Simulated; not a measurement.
`NC(F)([SiH3])BO` + H₂ → `NC(F)[SiH3]` + `BO`  (hydrogenolysis of a C–B bond)

Computed with an electronic-structure code on PBE0-D4/def2-TZVP structures; ΔE is electronic, products minus reactants. CBS: MP2 limit from def2 TZ/QZ plus the TZ coupled-cluster correction, frozen cores. This one scheme is used for every species. Functionals use def2-TZVPP. Each species was taken in one conformer, which may not be the lowest.

| level | ΔE (eV) |
| --- | --- |
| r2SCAN-D4 | -0.17 |
| ωB97M-V | -0.22 |
| B2PLYP | -0.32 |
| PBE | -0.24 |
| r2SCAN | -0.19 |
| HF/def2-TZVPP | -0.58 |
| SCS-MP2/def2-QZVPP | -0.30 |
| CCSD/CBS(def2) | -0.31 |

**Question.** What does CCSD(T)/CBS give? (An estimate is asked.)

**Answer.** Computed: -0.25 eV. The listed levels differ from it by 0.08, 0.03, -0.07, 0.01, 0.06, -0.33, -0.05, -0.06 eV.

Largest T1 diagnostic among the species: 0.014.

From PBE to PBE0 (25 % exact exchange), in def2-TZVPP and without D4, ΔE moves by −0.05 eV. In def2-TZVPP, CCSD(T) changes the Hartree–Fock value by +0.33 eV (the triples alone add +0.06 eV) and MP2 changes it by +0.36 eV.

CCSD(T)/CBS has its own doubt, a few kJ/mol and more with outer-core shells, so smaller differences from it don't rank the levels.

Wall times of runs on species here (2 to 13 atoms): PBE0-D4/def2-TZVPP single point (4 runs), 0.05 to 4.2 s each on 2 threads, plus one NVIDIA H100 GPU for one of the runs; CCSD(T)/def2-QZVPP single point (2 runs), 0.15 to 37 s each on 2 threads. They ran on AMD EPYC 7R13 or Arm Neoverse V1 (where recorded). Some hosts and some GPUs were shared, so the times are rough. The program was a development build.
